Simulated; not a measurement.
All-electron atom: Li2+ in 1s0.75 2s0.25 (fractional occupations, a model configuration). All-electron calculation, Dirac Kohn-Sham, PBE, spin-unpolarised, spherical densities, point nucleus. Program: a radial shooting solver on a logarithmic mesh with Libxc functionals.

Unscreened Slater integrals over Kohn-Sham orbitals (cm^-1). Large and small components are both included. Empty in this configuration: 2p1/2.

integral          value
F0(2s1/2,2s1/2)   89639
F0(2s1/2,1s1/2)  125250
G0(2s1/2,1s1/2)   11871
F0(2s1/2,2p1/2)   94808
G1(2s1/2,2p1/2)   54769
F0(1s1/2,1s1/2)  408880
F0(1s1/2,2p1/2)  139670
G1(1s1/2,2p1/2)   23911
F0(2p1/2,2p1/2)  102860

Timing: the run behind this needed 0.05 s (wall time) on one thread (processor not recorded).
